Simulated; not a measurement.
All-electron atom: Ce in [Xe] 4f1 5d1 6s2 (the NIST ground configuration). All-electron calculation, scalar-relativistic Kohn-Sham, MS2 meta-GGA, spin-polarised, spherical densities, finite nucleus; open shells are filled with parallel spins first (spin-orbit coupling, left out, can overturn this in heavy ions); meta-GGA in the generalised Kohn-Sham scheme; Fermi nuclear charge, rms radius 4.8771 fm. Program: a radial shooting solver on a logarithmic mesh with Libxc functionals.

Normalised radial functions P(r) = r R(r), r in bohr:

```
   r/bohr * 6s up, o 6s down, + 5d down (the largest magnitude, 0.597, reaches the edge; | marks zero, & curves that meet)
 0.001382                             +&
 0.002198                             +&
 0.003496                             +&
  0.00556                             + &
 0.008842                             + &
  0.01406                             + &
  0.02237                             +&
  0.03557                            &|+
  0.05657                          &  | +
  0.08998                          *o |    +
    0.142                             | &     +
   0.2258                             |   o&
   0.3591                        + &  |
   0.5711                 +     &     |
   0.9083                            +|     o*
    1.445                             |       o*          +
    2.297                 * o         |                          +
    3.654    *o                       |                   +
    5.811            o*               |         +
    9.242                         o*  | +
     14.7                             &
```

6s up: eigenvalue -3.940 eV, 5 radial nodes at r = 0.0302, 0.119, 0.313, 0.734, 1.82 bohr, <r> = 4.30 bohr, 90 % of the charge inside 6.28 bohr. 6s down: eigenvalue -3.554 eV, 5 radial nodes at r = 0.0302, 0.119, 0.313, 0.734, 1.84 bohr, <r> = 4.55 bohr, 90 % of the charge inside 6.63 bohr. 5d down (empty): eigenvalue -2.516 eV, 2 radial nodes at r = 0.298, 0.922 bohr, <r> = 3.09 bohr, 90 % of the charge inside 5.08 bohr.

Run time: the calculation behind this took 0.54 s on one thread (processor not recorded).
